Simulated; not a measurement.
All-electron atom: the protactinium ion Pa+ in [Rn] 5f2 6d1 7s1 (not the ground configuration).

All-electron calculation, scalar-relativistic Kohn-Sham, PBE, spin-polarised, spherical densities, point nucleus; open shells are filled with parallel spins first (spin-orbit coupling, left out, can overturn this in heavy ions). Program: a radial shooting solver on a logarithmic mesh with Libxc functionals.

Energy parts (hartree):
part                       energy
total                 -27205.7218
kinetic                31893.2798
electron-nucleus      -68763.2592
Hartree                10126.8393
exchange-correlation    -462.5817

Orbitals (lengths in bohr, moments of r in powers of bohr; <r^-3> diverges for s and p1/2; r(max) is where P^2 peaks):
orbital  occ.  eigenvalue (hartree)       <r^4>    r(max)  <r^-3>
1s up       1             -4154.900   2.068e-07  0.008273       -
1s down     1             -4154.900   2.068e-07  0.008273       -
2s up       1             -773.7683  0.00002849   0.04907       -
2s down     1             -773.7676  0.00002849   0.04907       -
2p up       3             -644.8215  0.00002574   0.04184   45380
2p down     3             -644.8209  0.00002574   0.04184   45380
3s up       1             -194.7630    0.001007    0.1388       -
3s down     1             -194.7572    0.001007    0.1388       -
3p up       3             -158.8857    0.001194    0.1414   10960
3p down     3             -158.8797    0.001194    0.1414   10960
3d up       5             -127.3429   0.0009210    0.1156    1229
3d down     5             -127.3380   0.0009210    0.1156    1229
4s up       1             -49.41533     0.02050    0.3095       -
4s down     1             -49.41103     0.02050    0.3095       -
4p up       3             -37.69673     0.02841    0.3304    2863
4p down     3             -37.69308     0.02840    0.3304    2863
4d up       5             -25.75715     0.03592    0.3337   291.8
4d down     5             -25.75316     0.03591    0.3337   291.8
4f up       7             -13.03738     0.04257    0.2908   64.73
4f down     7             -13.03134     0.04251    0.2908   64.73
5s up       1             -11.05174      0.3792    0.6462       -
5s down     1             -11.03114      0.3777    0.6459       -
5p up       3              -7.46368      0.6279    0.7182   663.7
5p down     3              -7.43584      0.6245    0.7177   666.2
5d up       5              -3.65294       1.329    0.8157   54.47
5d down     5              -3.61621       1.318    0.8144   54.80
5f up       2              -0.32237       23.66     1.114   4.667
5f down     0              -0.27235       22.72     1.108   4.751
6s up       1              -1.91648       9.302     1.383       -
6s down     1              -1.86611       9.247     1.383       -
6p up       3              -1.06148       22.68     1.654   105.9
6p down     3              -1.00952       22.43     1.652   106.4
6d up       1              -0.30763       179.4     2.411   4.135
6d down     0              -0.25168       180.4     2.395   4.168
7s up       1              -0.35395       368.4     3.371       -
7s down     0              -0.29773       372.3     3.390       -

The highest occupied level is 6d up at -8.371 eV. Summed over all electrons, <r^2> = 80.44 bohr^2, which gives a Langevin (diamagnetic) susceptibility term of -63.7 x 10^-6 cm^3/mol. Spin moment in Bohr magnetons: 4.

The calculation behind this took 0.38 s (wall time) on one thread (processor not recorded).
